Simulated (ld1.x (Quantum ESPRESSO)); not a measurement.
Cr PAW: all-electron and pseudo phase curves

* Element: Cr
* Generator: ld1.x (Quantum ESPRESSO) 7.5
* Type: PAW
* Functional: BP86
* Relativity: scalar-relativistic
* Frozen core: [Ne]
* Valence charge: 14
* Reference configuration: 3s2 3p6 3d5.5 4s0.5 4p0
* Partial waves: 3s (bound): rcut 1.50, rcutus 1.75 bohr; 4s (bound): rcut 1.50, rcutus 1.75 bohr; 3p (bound): rcut 1.55, rcutus 1.65 bohr; 4p (bound, empty): rcut 1.55, rcutus 1.65 bohr; 3d (bound): rcut 1.20, rcutus 1.60 bohr; 3d channel at 0.3 Ry: rcut 1.20, rcutus 1.60 bohr
* Local potential: all-electron potential smoothed inside 1.40 bohr (lloc = -1)
* Core correction: Bessel-smoothed model core, default radius (core density twice the valence density)
* Augmentation charge: PSQ, inside the norm-conserving radii

The phase is arctan(r·u′/u) with u = r·R(r), unwrapped; energies in Ry, scanned from -7 to 5 Ry. A pole is an energy at which the radial function vanishes at the test radius. The pseudo phase is shifted by a multiple of π to meet the all-electron one at the reference energy, and phase errors are pseudo minus all-electron; the curves can meet again beyond the range given. Levels narrower than the energy grid can be missing from the lists of poles.

```json
{"channel": "s", "radius (bohr)": "1.90", "reference energy (Ry)": "-0.29", "poles, all-electron": "-5.14", "poles, pseudo": "-5.14", "unbroken range about the reference energy with phases within 0.05 rad": "the whole range", "phase error 1 Ry above the reference energy (rad)": "+0.002"}
{"channel": "p", "radius (bohr)": "1.90", "reference energy (Ry)": "-0.07", "poles, all-electron": "-2.91", "poles, pseudo": "-2.91, 4.11", "unbroken range about the reference energy with phases within 0.05 rad": "below 1.4", "phase error 1 Ry above the reference energy (rad)": "-0.010"}
{"channel": "d", "radius (bohr)": "1.90", "reference energy (Ry)": "-0.15", "poles, all-electron": "0.65", "poles, pseudo": "0.65", "unbroken range about the reference energy with phases within 0.05 rad": "the whole range", "phase error 1 Ry above the reference energy (rad)": "-0.000"}
```

The ghost test of this file was not conclusive. Its overlap operator is not positive definite in a basis up to 400 Ry (lowest eigenvalue s -0.03), so the file is unfit for use: the generalised eigenproblem breaks down once the basis is large enough, and its test numbers describe a broken file.

Phases in the p channel:

```
E (Ry)  all-electron  pseudo
 -7.00         1.346   1.341
 -6.74         1.339   1.335
 -6.48         1.332   1.327
 -6.22         1.324   1.319
 -5.96         1.314   1.309
 -5.70         1.303   1.298
 -5.44         1.290   1.285
 -5.18         1.274   1.268
 -4.92         1.253   1.247
 -4.66         1.225   1.218
 -4.40         1.183   1.176
 -4.14         1.112   1.104
 -3.88         0.960   0.951
 -3.62         0.448   0.433
 -3.36        -0.965  -0.966
 -3.10        -1.452  -1.452
 -2.84        -1.600  -1.601
 -2.58        -1.673  -1.675
 -2.32        -1.718  -1.720
 -2.06        -1.752  -1.754
 -1.80        -1.780  -1.782
 -1.54        -1.805  -1.806
 -1.28        -1.828  -1.830
 -1.02        -1.852  -1.853
 -0.76        -1.876  -1.877
 -0.50        -1.903  -1.903
 -0.24        -1.931  -1.931
  0.02        -1.964  -1.964
  0.28        -2.002  -2.003
  0.54        -2.047  -2.050
  0.80        -2.102  -2.108
  1.06        -2.170  -2.185
  1.32        -2.257  -2.291
  1.58        -2.371  -2.444
  1.84        -2.522  -2.675
  2.10        -2.723  -3.020
  2.36        -2.979  -3.460
  2.62        -3.272  -3.867
  2.88        -3.559  -4.158
  3.14        -3.802  -4.353
  3.40        -3.989  -4.487
  3.66        -4.129  -4.585
  3.92        -4.234  -4.663
  4.18        -4.315  -4.729
  4.44        -4.378  -4.788
  4.70        -4.429  -4.843
  4.96        -4.471  -4.899
```

Time and hardware: the calculation behind this took 4.8 s on one thread (processor not recorded).
